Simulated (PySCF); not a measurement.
SMILES OB(O)c1ccc(Br)cc1, C6H6BBrO2

Geometry:
```
atom   x (Å)   y (Å)   z (Å)
  O1  -3.196  -1.782   0.000
  B2  -2.665  -0.639  -0.525
  O3  -3.386   0.301  -1.202
  C4  -1.132  -0.392  -0.338
  C5  -0.518   0.758  -0.857
  C6   0.845   0.988  -0.697
  C7   1.612   0.051  -0.005
 Br8   3.462   0.350   0.220
  C9   1.035  -1.103   0.525
 C10  -0.330  -1.312   0.352
 H11  -4.140  -1.901  -0.132
 H12  -4.324   0.117  -1.298
 H13  -1.125   1.488  -1.398
 H14   1.315   1.885  -1.104
 H15   1.652  -1.824   1.064
 H16  -0.789  -2.214   0.764
```

Theory: TDDFT CAM-B3LYP/aug-cc-pVDZ excited states, vertical, gas phase (PySCF 2.14.0). Geometry: PBE0-D3(BJ)/def2-SVP.

The calculation is non-relativistic, which matters for the atoms heavier than Zn.

Give the one- and two-photon strengths of the lowest singlets.

δ for parallel linear polarisation; σ at the peak of a Lorentzian of half width 0.1 eV, single beam; Ω is circular over linear.
```
state  E (eV)      f  photon λ (nm)  δ (au)  σ (GM)     Ω                                  main
   S1    5.14  0.003            482    <0.1    0.00     –  HOMO−1→LUMO+1 0.52, HOMO→LUMO+3 0.45
   S2    5.46  0.317            454     312    3.40  0.77  HOMO→LUMO+1 0.89, HOMO−1→LUMO+3 0.09
   S3    5.75  0.000            431    4.01    0.05  1.50    HOMO→LUMO+5 0.45, HOMO→LUMO+8 0.15
   S4    6.18  0.002            401     6.8    0.10  1.50      HOMO→LUMO 0.74, HOMO→LUMO+5 0.10
   S5    6.38  0.246            388    14.6    0.22  1.50  HOMO→LUMO+3 0.52, HOMO−1→LUMO+1 0.43
   S6    6.49  0.011            382    31.3    0.48  1.50    HOMO→LUMO+2 0.67, HOMO→LUMO+5 0.13
```

Among these, the strongest one-photon state is S2, the strongest two-photon state S2, with a dipole change of 2.9 D (relaxed, norm of the difference vector).

Timing: the PySCF run behind this (16 atoms in its input) took 2.1 min of wall time on one thread of Arm Neoverse V2. The host was shared with other jobs.
